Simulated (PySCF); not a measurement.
# Finite-field polarisability of As (arsenic, neutral)

[Ar] 3d10 4s2 4p3, high-spin 4S determinant. All numbers are calculated (PySCF 2.14, a scalar-relativistic core potential, in aug-cc-pVQZ-PP with ECP10MDF (7s6p5d3f2g, 89 functions)). Frozen: 3s2 3p6 3d10. Energy changes in a uniform field (μhartree):

```
axis  F (au)        HF       MP2      CCSD   CCSD(T)
   x  0.0026  -102.540  -102.281  -102.473  -102.796
   x  0.0052  -410.524  -409.494  -410.268  -411.562
```

(1) Derive α along x at CCSD(T) from the two fields.

(2) And the mean polarisability at each level?

Answers

(1) With ΔE = −αF²/2 − γF⁴/24, α = −(16 ΔE(F) − ΔE(2F))/(6F²) = 30.40 bohr³.

(2) HF 30.33, MP2 30.25, CCSD 30.31, CCSD(T) 30.40 bohr³. Reference: 30 ± 1 bohr³ (recommended; Schwerdtfeger and Nagle, table of static dipole polarizabilities (2023 update)).
